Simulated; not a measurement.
`C/N=C(\C)[SiH3]` + `OBN[SiH3]` → `OBN([SiH3])[SiH3]` + `C/C=N/C`  (ligand exchange at the Si–C bond)

Gas-phase electronic energies from the program, PBE0-D4/def2-TZVP geometries. CCSD(T)/CBS adds triple-zeta CCSD(T) − MP2 to the extrapolated MP2 energy (def2 sets, frozen cores). Double bonds are as drawn, so ΔE can hold a change between cis and trans. Functionals use def2-TZVPP. Each species was taken in one conformer, which may not be the lowest.

`C/N=C(\C)[SiH3]`:

```xyz
14

C    -1.843   -0.646    0.767
N    -0.518   -0.148    1.064
C     0.271    0.104    0.096
C    -0.075   -0.080   -1.358
Si    1.980    0.749    0.570
H    -2.396   -0.782    1.696
H    -2.407    0.045    0.127
H    -1.805   -1.610    0.246
H    -0.352   -1.120   -1.561
H    -0.936    0.539   -1.631
H     0.755    0.186   -2.014
H     2.108    0.856    2.041
H     2.198    2.078   -0.068
H     3.020   -0.170    0.025
```

`OBN[SiH3]`:

Cartesian coordinates in Å:
```
O -0.398 -0.181 1.750
B -1.160 0.078 0.643
N -0.492 0.151 -0.597
Si 1.219 -0.059 -0.844
H -0.905 -0.218 2.561
H -2.348 0.237 0.724
H -1.057 0.341 -1.408
H 1.670 -1.413 -0.432
H 2.008 0.951 -0.096
H 1.461 0.113 -2.301
```

`OBN([SiH3])[SiH3]`:

Z-matrix (Å, degrees):
```
Si
N 1 1.742
H 1 1.487 2 110.5
H 1 1.487 2 110.5 3 -119.3
H 1 1.483 2 108.7 3 120.4
B 2 1.420 1 121.9 3 -120.5
Si 2 1.753 1 119.4 3 59.5
O 6 1.367 2 117.4 1 180.0
H 6 1.201 2 121.7 1 -0.0
H 7 1.483 2 111.5 1 -118.3
H 7 1.483 2 111.5 1 118.5
H 7 1.488 2 106.0 1 0.1
H 8 0.958 6 113.7 2 180.0
```

`C/C=N/C`:

Z-matrix (Å, degrees):
```
C
C 1 1.488
H 1 1.095 2 110.4
H 1 1.095 2 110.4 3 117.8
H 1 1.089 2 110.4 3 -121.1
N 2 1.259 1 122.5 3 121.5
H 2 1.103 1 116.5 3 -58.4
C 6 1.438 2 118.1 1 180.0
H 8 1.100 6 113.7 2 0.2
H 8 1.094 6 109.3 2 -121.6
H 8 1.093 6 109.3 2 122.0
```

CCSD(T)/CBS gives -74.4 kJ/mol.

Task: Another level gave -70.8 kJ/mol. Which?
A. HF/def2-TZVPP
B. PBE0-D4/def2-TZVPP
C. B2PLYP/def2-TZVPP
D. SCS-MP2/def2-TZVPP

Result: B. PBE0-D4 -70.8, SCS-MP2/def2-TZVPP -79.1, HF/def2-TZVPP -85.9, B2PLYP -75.0 kJ/mol.

Largest T1 diagnostic among the species: 0.012.

From PBE to PBE0 (25 % exact exchange), in def2-TZVPP and without D4, ΔE moves by −5.4 kJ/mol. In def2-TZVPP, CCSD(T) changes the Hartree–Fock value by +9.9 kJ/mol (the triples alone add +1.7 kJ/mol) and MP2 changes it by +7.7 kJ/mol.

CCSD(T)/CBS has its own doubt, a few kJ/mol and more with outer-core shells, so smaller differences from it don't rank the levels.

Wall times of runs on species here (10 to 14 atoms): PBE0-D4/def2-TZVPP single point (4 runs), 1.9 to 4.3 s each on 2 to 4 threads; PBE0-D4/def2-TZVP relaxation (4 runs), 14 to 54 s each on 2 to 4 threads; PBE0-D4/def2-TZVP vibrational analysis (2 runs), 93 s to 2.5 min each on 2 threads; CCSD(T)/def2-TZVPP single point (4 runs), 34 s to 4.8 min each on 2 to 4 threads. They ran on Arm Neoverse V1 or Intel Xeon 6975P-C. The hosts were shared with other jobs. The program was a development build.
